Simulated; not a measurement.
The thorium ion Th2+, configuration [Rn] 5f1 6d1. Calculated with a radial shooting solver on a logarithmic mesh with Libxc functionals: Dirac Kohn-Sham, PBE, spin-unpolarised, spherical densities, point nucleus; open shells are shared between the two j in proportion to 2j + 1.

Radial electron density D(r) = 4 pi r^2 rho(r):

| r (bohr) | D(r) (e/bohr) |
|---|---|
| 0.00193 | 47.09 |
| 0.002616 | 65.74 |
| 0.003574 | 88.47 |
| 0.004883 | 111.9 |
| 0.00667 | 130.6 |
| 0.00904 | 138.1 |
| 0.01235 | 132.3 |
| 0.01687 | 122.1 |
| 0.02287 | 126.4 |
| 0.03124 | 152.8 |
| 0.04268 | 173.2 |
| 0.05784 | 156.9 |
| 0.07902 | 139.5 |
| 0.108 | 162.6 |
| 0.1475 | 150.8 |
| 0.1999 | 103.8 |
| 0.2731 | 115.3 |
| 0.373 | 100.1 |
| 0.5056 | 50.33 |
| 0.6907 | 36.10 |
| 0.9436 | 23.69 |
| 1.279 | 12.12 |
| 1.747 | 7.489 |
| 2.387 | 3.315 |
| 3.261 | 0.8280 |
| 4.419 | 0.1487 |
| 6.037 | 0.01591 |
| 8.248 | 0.0005863 |

D(r) has 4 maxima, at r = 0.00919, 0.0434, 0.121, 0.303 bohr, and minima at 0.0186, 0.0765, 0.217 bohr, inside which lie 2.05, 10.90, 30.20 electrons.

Time and hardware: the calculation behind this took 0.23 s of wall time on one thread (processor not recorded).
